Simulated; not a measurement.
The numbers below are computed, except where a source is named.
Species: Ac V. Configuration: [Hg] 6p5. Code: a radial shooting solver on a logarithmic mesh with Libxc functionals. Model: Dirac Kohn-Sham, PBE, spin-unpolarised, spherical densities, finite nucleus; open shells fill j = l - 1/2 first; Fermi nuclear charge, rms radius 5.6697 fm. Some entries of the table are withheld. Estimate them.

| orbital | occ. | eigenvalue (Ry) | <r> (bohr) |
|---|---|---|---|
| 1s1/2 | 2 | -7849.086 | 0.01434 |
| 2s1/2 | 2 | -1449.703 | (1) |
| 2p1/2 | 2 | -1397.606 | (2) |
| 2p3/2 | 4 | -1158.773 | (3) |
| 3s1/2 | 2 | -363.3772 | 0.1547 |
| 3p1/2 | 2 | -339.4624 | 0.1455 |
| 3p3/2 | 4 | -284.9297 | 0.1632 |
| 3d3/2 | 4 | -246.1712 | 0.1410 |
| 3d5/2 | 6 | -234.9185 | 0.1463 |
| 4s1/2 | 2 | -92.19670 | 0.3376 |
| 4p1/2 | 2 | -81.48639 | 0.3365 |
| 4p3/2 | 4 | -67.51715 | 0.3723 |
| 4d3/2 | 4 | -50.21073 | 0.3709 |
| 4d5/2 | 6 | -47.62023 | 0.3819 |
| 4f5/2 | 6 | -24.94410 | 0.3760 |
| 4f7/2 | 8 | -24.29156 | 0.3816 |
| 5s1/2 | 2 | -21.76071 | 0.7149 |
| 5p1/2 | 2 | -17.72182 | 0.7476 |
| 5p3/2 | 4 | -14.58528 | 0.8273 |
| 5d3/2 | 4 | -8.67274 | 0.9423 |
| 5d5/2 | 6 | -8.21670 | 0.9714 |
| 6s1/2 | 2 | -5.41407 | 1.572 |
| 6p1/2 | 2 | -4.24859 | (4) |
| 6p3/2 | 3 | -3.69627 | (5) |
| 5f5/2 | 0 | (6) | 1.568 |
| 5f7/2 | 0 | (7) | 1.597 |
| 6d3/2 | 0 | -2.25906 | 2.499 |
| 6d5/2 | 0 | -2.19827 | 2.564 |
| 7s1/2 | 0 | -2.07557 | 3.247 |
| 7p1/2 | 0 | -1.71979 | 3.628 |
| 7p3/2 | 0 | -1.57616 | 3.910 |

Answer. 
(1) 2s1/2 <r> (bohr): 0.05946
(2) 2p1/2 <r> (bohr): 0.04833
(3) 2p3/2 <r> (bohr): 0.05815
(4) 6p1/2 <r> (bohr): 1.740
(5) 6p3/2 <r> (bohr): 1.928
(6) 5f5/2 eigenvalue (Ry): -2.40604
(7) 5f7/2 eigenvalue (Ry): -2.36302

Cost: the calculation behind this took 0.22 s of wall time on one thread (processor not recorded).
